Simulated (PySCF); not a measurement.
A geometry optimisation was started from the structure below. ReO, multiplicity 6.

```xyz
2

Re    -0.0134     0.0238    -1.0024
O      0.0134    -0.0238     1.0024
```
Charge 0, spin multiplicity 6.

**Question.** What does the optimisation end at, by PBE0-D3(BJ)/def2-SVP with def2 ECPs, unrestricted, density fitting as run in PySCF 2.14.0?

**Answer.** After 7 energy evaluations the energy has fallen by 104.7 kJ/mol and the intended bonds are there. The end point (C∞v): minimum.

Final geometry:
```xyz
2

Re    -0.0115     0.0204    -0.8686
O      0.0117    -0.0206     0.8695
```

No other multiplicity that converged ends lower. At the end point <S²> = 8.76. Spin–orbit coupling is left out, which matters for heavy atoms. Bonds are judged by distance (1.2 times the sum of covalent radii, 1.32 for bridging hydrogen, 1.5 where pieces are held stiffly; atoms across a flat four-ring of two O, N, S or halogen bridges, and doubly bridged s-block atoms, are not joined).
